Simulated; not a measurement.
Reaction (ligand exchange at the Hf–O bond): `FC(F)(F)C[O][Hf]([Cl])([Cl])[Cl]` + `O[SiH3]` → `[SiH3][O][Hf]([Cl])([Cl])[Cl]` + `OCC(F)(F)F`

Program: an electronic-structure code. Geometries: PBE0-D4/def2-TZVP. ΔE: electronic, gas phase. CBS: MP2 limit from def2 TZ/QZ plus the TZ coupled-cluster correction, frozen cores. Functionals use def2-TZVPP. HSE06 is defined as in plane-wave codes. def2 core potentials past Kr. For Hf outer-core shells are correlated without core-valence functions, which leaves a few kJ/mol of doubt a bond. Each species was taken in one conformer, which may not be the lowest.

`FC(F)(F)C[O][Hf]([Cl])([Cl])[Cl]`:

Cartesian coordinates in Å:
```
F -0.595 -0.103 2.139
C -0.544 -1.153 1.317
F -1.358 -2.097 1.796
F 0.703 -1.626 1.345
C -0.968 -0.781 -0.091
O -0.140 0.195 -0.607
Hf 1.097 1.526 -1.126
Cl 2.217 0.778 -3.034
Cl 2.608 1.893 0.610
Cl -0.088 3.481 -1.599
H -0.928 -1.687 -0.703
H -2.003 -0.428 -0.046
```

`O[SiH3]`:

Z-matrix (Å, degrees):
```
Si
O 1 1.648
H 1 1.489 2 111.7
H 1 1.489 2 111.7 3 120.9
H 1 1.481 2 105.9 3 -119.6
H 2 0.957 1 117.9 3 -60.5
```

`[SiH3][O][Hf]([Cl])([Cl])[Cl]`:

```xyz
9

Si    1.164   -1.011   -1.018
O     0.126   -0.107   -0.108
Hf   -1.072    0.932    0.938
Cl   -3.242    0.158    0.560
Cl   -0.496    0.682    3.187
Cl   -0.874    3.165    0.287
H     1.665   -0.179   -2.139
H     0.435   -2.191   -1.544
H     2.294   -1.449   -0.163
```

`OCC(F)(F)F`:

```xyz
9

O     1.174    0.861    0.701
C    -0.074    0.701    0.101
C    -0.413   -0.756   -0.136
F    -0.480   -1.458    0.994
F     0.517   -1.339   -0.914
F    -1.591   -0.868   -0.761
H     1.851    0.534    0.101
H    -0.825    1.112    0.778
H    -0.160    1.214   -0.865
```

(1) Is it downhill or uphill in electronic energy at CCSD(T)/CBS, and by how much? (Best estimate.)

(2) What do these levels give: LDA (SPW92), B97M-V, PBE0-D4, HSE06-D4, BHLYP-D4, CAM-B3LYP-D4, ωB97M-V, PBE, r2SCAN, MP2/def2-SVP, CCSD(T)/def2-TZVPP, MP2/CBS(def2)? (Estimate.)

Largest T1 diagnostic among the species: 0.014.

Answers

(1) Computed: Downhill: ΔE = -21.4 kJ/mol.

(2) The program gave: LDA (SPW92) -15.9, B97M-V -20.0, PBE0-D4 -20.5, HSE06-D4 -20.6, BHLYP-D4 -22.7, CAM-B3LYP-D4 -20.2, ωB97M-V -20.5, PBE -20.6, r2SCAN -21.0, MP2/def2-SVP -20.1, CCSD(T)/def2-TZVPP -21.3, MP2/CBS(def2) -20.6 kJ/mol.

In def2-TZVPP, CCSD(T) changes the Hartree–Fock value by +5.5 kJ/mol (the triples alone add +1.1 kJ/mol) and MP2 changes it by +6.4 kJ/mol. Leaving LDA and LC-ωPBE aside and taking each functional with its dispersion term where it has one, the values, not all of them listed here, spread over 4.7 kJ/mol, from BHLYP-D4 to revPBE-D4. LDA lies +4.6 kJ/mol from PBE without D4.

Wall-clock times of runs on species here (6 to 12 atoms): PBE-D4/def2-TZVPP single point (4 runs), 0.75 to 4.3 s each on 2 to 4 threads, plus one NVIDIA H100 GPU for 2 of the runs; CAM-B3LYP-D4/def2-TZVPP single point (4 runs), 0.95 to 8 s each on 2 to 4 threads, plus one NVIDIA H100 GPU for 2 of the runs; wB97M-V/def2-TZVPP single point (4 runs), 2.7 to 9 s each on 2 to 4 threads, plus one NVIDIA H100 GPU for 2 of the runs; PBE0-D4/def2-TZVP vibrational analysis (4 runs), 22 s to 2 min each on 2 to 4 threads, plus one NVIDIA H100 GPU for 2 of the runs. They ran on AMD EPYC 7R13 or AMD EPYC 9R45 (where recorded). Some hosts and some GPUs were shared with other jobs. The program was a development build.
